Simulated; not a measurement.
Dispersion coefficients C6 (hartree bohr^6) between ground-configuration atoms and ions, from the Casimir-Polder integral (3/pi) of alpha_A(iw) alpha_B(iw). Calculated with a radial shooting solver on a logarithmic mesh with Libxc functionals: scalar-relativistic Kohn-Sham, exchange-only LDA, spin-polarised, spherical densities, finite nucleus; open shells are filled with parallel spins first (spin-orbit coupling, left out, can overturn this in heavy ions); Fermi nuclear charge, rms radius of each element as measured or else 0.836 A^(1/3) + 0.57 fm. Response by self-consistent Sternheimer equations with the Hartree and adiabatic exchange-only LDA kernel, the relativistic mass of each level held fixed and spin-orbit coupling left out. For heavy and open-shell atoms this level of theory can miss by tens of per cent.

| C6 | Au2+ | Lr3+ | V | Co2+ |
|---|---|---|---|---|
| Au2+ | 61.20 |  |  |  |
| Lr3+ | 49.63 | 41.65 |  |  |
| V | 184.1 | 131.5 | 1035 |  |
| Co2+ | 26.62 | 21.74 | 79.55 | 11.61 |

Static polarisabilities (bohr^3): Au2+ ([Xe] 4f14 5d9) 9.233, Lr3+ ([Rn] 5f14) 6.071, V ([Ar] 3d3 4s2) 96.80, Co2+ ([Ar] 3d7) 4.021. The combination rule 2 Ca Cb / ((alpha_b/alpha_a) Ca + (alpha_a/alpha_b) Cb) gives 171.2 for Au2+-V, against 184.1 from the integral.

Timing: 4 timed runs behind this needed 0.75 to 2.2 s of wall time each, on one thread (processor not recorded).
